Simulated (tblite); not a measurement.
Compound: C3H9F2PSi2.
Atom-mapped SMILES: `[CH3:1][Si@@:2]1([F:3])[CH2:4][CH2:5][Si@H:6]([F:7])[PH:8]1` (hydrogens: H9, H10, H11 on C1; H12, H13 on C4; H14, H15 on C5; H16 on Si6; H17 on P8)

Computed with GFN2-xTB (tblite), gas phase: L-BFGS steps from a force-field or distance-geometry start until the largest atomic force falls under 0.01 eV/Å.

Step 3: E = -722.9208 eV
```
atom  x, y, z in Å  |  force x, y, z in eV/Å
C1     -2.4062    0.3969   -0.1884    0.201   0.088   0.063
Si2    -0.6825    0.9970    0.3143   -0.108   0.114   0.026
F3     -0.8273    2.3628    1.1887   -0.030  -0.067   0.006
C4      0.2353   -0.2996    1.3670   -0.068   0.121  -0.100
C5      0.8609   -1.3424    0.4465    0.078   0.003  -0.063
Si6     1.7299   -0.5109   -1.0352   -0.025   0.120   0.083
F7      3.2105   -0.0808   -0.5405    0.037  -0.157  -0.114
P8      0.5936    1.3591   -1.4845   -0.079   0.045  -0.276
H9     -3.0101    0.2084    0.6895   -0.127  -0.023   0.011
H10    -2.8933    1.1496   -0.7936   -0.139  -0.005  -0.061
H11    -2.3293   -0.5180   -0.7643   -0.096  -0.011  -0.037
H12    -0.4309   -0.7714    2.0808   -0.043  -0.090   0.171
H13     1.0090    0.2207    1.9287    0.115  -0.084   0.106
H14     1.5570   -1.9697    0.9990    0.021  -0.081   0.040
H15     0.0808   -1.9943    0.0483    0.001  -0.021   0.105
H16     1.8311   -1.4025   -2.1780    0.176   0.022  -0.023
H17     1.4646    2.2071   -0.8361    0.087   0.027   0.063
```

Step 4: E = -722.9304 eV
```
atom  x, y, z in Å  |  force x, y, z in eV/Å
C1     -2.4075    0.3981   -0.1877    0.143   0.079   0.041
Si2    -0.6802    1.0019    0.3129   -0.123   0.077   0.009
F3     -0.8298    2.3670    1.1938   -0.012  -0.132  -0.047
C4      0.2352   -0.3016    1.3698   -0.086   0.164  -0.087
C5      0.8631   -1.3427    0.4472    0.042   0.016  -0.047
Si6     1.7287   -0.5047   -1.0371   -0.033   0.050   0.084
F7      3.2144   -0.0881   -0.5451    0.021  -0.132  -0.106
P8      0.5954    1.3676   -1.5004   -0.139  -0.043  -0.081
H9     -3.0160    0.2072    0.6903   -0.048   0.005  -0.061
H10    -2.8990    1.1490   -0.7964   -0.090  -0.049  -0.002
H11    -2.3333   -0.5184   -0.7663   -0.077   0.048   0.013
H12    -0.4318   -0.7747    2.0875    0.020  -0.031   0.070
H13     1.0124    0.2162    1.9313    0.075  -0.086   0.095
H14     1.5565   -1.9733    1.0013    0.029  -0.040   0.009
H15     0.0812   -1.9951    0.0539    0.005  -0.019   0.067
H16     1.8394   -1.4003   -2.1773    0.161   0.032  -0.011
H17     1.4642    2.2040   -0.8353    0.111   0.061   0.052
```

**Question.** Estimate the geometry and energy of step 5. (The exact step hangs on the optimiser's Hessian estimate; all steps are aligned on step 4, rigid shifts and turns removed.)

**Answer.** E = -722.9358 eV, largest force 0.151 eV/Å
```
atom  x, y, z in Å  |  force x, y, z in eV/Å
C1     -2.4068    0.4000   -0.1868    0.029   0.047   0.006
Si2    -0.6805    1.0062    0.3117   -0.078   0.017  -0.020
F3     -0.8318    2.3676    1.1964   -0.008  -0.112  -0.045
C4      0.2339   -0.3004    1.3706   -0.045   0.116  -0.037
C5      0.8651   -1.3425    0.4472   -0.008   0.029   0.005
Si6     1.7272   -0.5002   -1.0373   -0.034  -0.010   0.038
F7      3.2174   -0.0950   -0.5499    0.019  -0.107  -0.093
P8      0.5943    1.3725   -1.5116   -0.110  -0.048   0.081
H9     -3.0204    0.2066    0.6894    0.005   0.024  -0.088
H10    -2.9040    1.1475   -0.7980   -0.051  -0.060   0.032
H11    -2.3372   -0.5174   -0.7671   -0.048   0.077   0.041
H12    -0.4317   -0.7770    2.0926    0.064   0.024  -0.018
H13     1.0157    0.2116    1.9344    0.023  -0.077   0.064
H14     1.5567   -1.9761    1.0028    0.020   0.010  -0.016
H15     0.0816   -1.9960    0.0587    0.010  -0.013   0.037
H16     1.8477   -1.3982   -2.1768    0.143   0.049   0.009
H17     1.4657    2.2029   -0.8342    0.069   0.035   0.003
```

The energy changes by -0.0054 eV. The first-order estimate −F·Δx gives -0.0079 eV and the mean of the old and new forces, exact on a quadratic surface, -0.0055 eV. The step makes an angle of 51° with the force vector and moves no atom by more than 0.012 Å.

The cost below is that of the whole relaxation. Time: 1.8 s wall. Hardware: one thread, Intel Xeon at 2.50 GHz (x86_64), shared host with 64 logical CPUs at a one-minute load of 52.
